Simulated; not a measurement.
Reactions of C$_{2}$H$_{9}$AlSSi (`CC[SiH]([AlH2])S`).

Calculated with an electronic-structure code (gas phase, PBE0-D4/def2-TZVP geometries, no zero-point term in ΔE). CCSD(T)/CBS adds triple-zeta CCSD(T) − MP2 to the extrapolated MP2 energy (def2 sets, frozen cores). DFT in def2-TZVPP. One conformer a species, not always the lowest. Close contacts that the SMILES don't draw, and that count in the energies: S···Al 2.51 Å in `CC[SiH]([AlH2])S`; H···Al 1.95 Å in `CB[NH][AlH2]`.

```tsv
reaction	ωB97M-V (kcal/mol)	MP2/CBS(def2) (kcal/mol)	B2PLYP (kcal/mol)	CCSD(T)/CBS(def2) (kcal/mol)
`CC[SiH]([AlH2])S` + `CBN` → `CB[NH][AlH2]` + `CC[SiH2]S`	-15.6	-17.4	-16.2	-16.0
`CC[SiH]([AlH2])S` + `CC(O)O` → `CC(O)[O][AlH2]` + `CC[SiH2]S`	-29.7	-31.2	-31.7	-29.5
`CC[SiH]([AlH2])S` + `N=C[SiH3]` → `[AlH2]/[N]=C\[SiH3]` + `CC[SiH2]S`	-17.2	-18.6	-19.8	-16.8
`CC[SiH]([AlH2])S` + `COCF` → `CC[SiH2][AlH2]` + `FCOCS`	30.5	31.5	29.0	29.7
```

Largest T1 diagnostic: 0.015, for `[AlH2]/[N]=C\[SiH3]`.

Wall-clock times of runs on species here: PBE0-D4/def2-TZVP vibrational analysis (9 runs), 52 s to 3.6 min each. They ran on 2 to 4 threads of various AMD EPYC, Arm Neoverse and Intel Xeon processors (where recorded). Some shared hosts; development build.
